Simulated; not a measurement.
Gas-phase electronic energies from the program, PBE0-D4/def2-TZVP geometries. CBS: MP2 limit from def2 TZ/QZ plus the TZ coupled-cluster correction, frozen cores. This one scheme is used for every species. DFT in def2-TZVPP. B3LYP here is the variant with VWN-RPA as its local correlation; programs differ in this. Each species was taken in one conformer, which may not be the lowest. Close contacts that the SMILES don't draw, and that count in the energies: S···B 2.08 Å in `B[SiH2]SC#N`.

`B[SiH2]SC#N` + `OBF` → `BOBF` + `N#CS[SiH3]`  (cleavage of the B–Si bond)

```csv
level,ΔE (kJ/mol),difference from CCSD(T)/CBS
ωB97M-V,-125.8,1.1
B2PLYP,-135.6,-8.7
B3LYP,-137.3,-10.4
r2SCANh,-115.6,11.3
RPA@PBE/def2-TZVPP,-130.0,-3.1
CCSD/def2-SVP,-145.3,-18.4
CCSD(T)/def2-SVP,-137.7,-10.8
HF/def2-TZVPP,-199.8,-72.9
MP2/def2-TZVPP,-124.5,2.4
MP2/def2-QZVPP,-124.5,2.4
CCSD(T)/CBS,-126.9,0
```

(1) What do rigid-rotor, harmonic-oscillator terms from PBE0-D4/def2-TZVP frequencies (298.15 K, 1 bar) make of the CCSD(T)/CBS value? (An estimate is asked.)

Largest T1 diagnostic among the species: 0.015.

Answers

(1) Computed: ΔZPE = -5.3 kJ/mol, ΔH = -131.2 kJ/mol, ΔS = 16 J/(mol·K), ΔG = -136.1 kJ/mol.

In def2-TZVPP, CCSD(T) changes the Hartree–Fock value by +71.9 kJ/mol (the triples alone add +10.8 kJ/mol) and MP2 changes it by +75.3 kJ/mol. The D4 term adds +6.4 kJ/mol with B3LYP and +3.3 kJ/mol with PBE0; it sums over pairs of atoms, weighted by their polarisabilities, and B3LYP, whose exchange is more repulsive, gets the larger term. From r2SCAN to r2SCAN0 (25 % exact exchange), in def2-TZVPP and without D4, ΔE moves by −8.4 kJ/mol.

CCSD(T)/CBS has its own doubt, a few kJ/mol and more with outer-core shells, so smaller differences from it don't rank the levels.

Wall-clock times of runs on species here (5 to 9 atoms): CCSD(T)/def2-SVP single point (4 runs), 1.2 to 4.8 s each; B97M-V/def2-TZVPP single point (4 runs), 4.2 to 15 s each; wB97M-V/def2-TZVPP single point (4 runs), 6 to 19 s each; PBE0-D4/def2-TZVP relaxation (4 runs), 13 to 55 s each; CCSD(T)/def2-TZVPP single point (4 runs), 9.5 s to 2.5 min each; CCSD(T)/def2-QZVPP single point, 80 s. They ran on 2 threads of Arm Neoverse V1 or Intel Xeon Platinum 8488C (where recorded). Some hosts were shared with other jobs. The program was a development build.
